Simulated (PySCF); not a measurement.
# Predicted spectroscopic data

No solvent, no relativistic terms, fast rotation and ring inversion assumed for equivalent nuclei, one conformer. Geometry from GFN2-xTB; J: B3LYP/pcJ-1; PBE0/pcSseg-1 with gauge-including orbitals; PySCF.

Referencing at the same level of theory: TMS for ¹H (31.72 ppm) and ¹³C (186.93 ppm). Multiplet labels drop J under 1 Hz and among equivalent protons, and merge close values. Unscaled 3J(H,H) run several per cent high. Where no couplings were computed, multiplicities follow the n + 1 count of equivalent neighbours, and m marks all less simple cases (inequivalent or close neighbours, rings, F or P nearby). Shifts are as computed. Against solution values, carbons near 30 ppm lie about +3 ppm off and those near 130 ppm about +5 ppm. Of 1211 compounds with measured shifts, 218 miss one by over three times the rms of a fit or turn the order of signals round; such compounds aren't used in these exercises. OH and NH positions are gas-phase values without hydrogen bonding to other molecules.

**1.** SMILES C#C[Si](O)(O)[SiH2]C=C, C$_{4}$H$_{8}$O$_{2}$Si$_{2}$. ¹H NMR (600 MHz, computed): δ 6.96 (m, 1H), 6.52 (m, 1H), 6.39 (m, 1H), 4.06 (d, 2H), 1.91 (s, 1H), 1.90 (br s, 2H). ¹³C{¹H} NMR (computed): δ 147.5, 135.3, 98.2, 93.7.

**2.** 1,3-butadiyne, C$_{4}$H$_{2}$. ¹H NMR (600 MHz, computed): δ 1.03 (s, 2H). ¹³C{¹H} NMR (computed): δ 74.2 (C), 70.3 (CH).

Wall times: B3LYP/pcJ-1 indirect spin-spin coupling (6 atoms), 5.2 s; PBE0/pcSseg-1 NMR shielding (2 runs, 6 to 16 atoms), 2.5 to 88 s each. They ran on one thread of Intel Xeon at 2.5 GHz (where recorded). This isn't a like-for-like benchmark. Some hosts were shared with other jobs, which can slow a run.
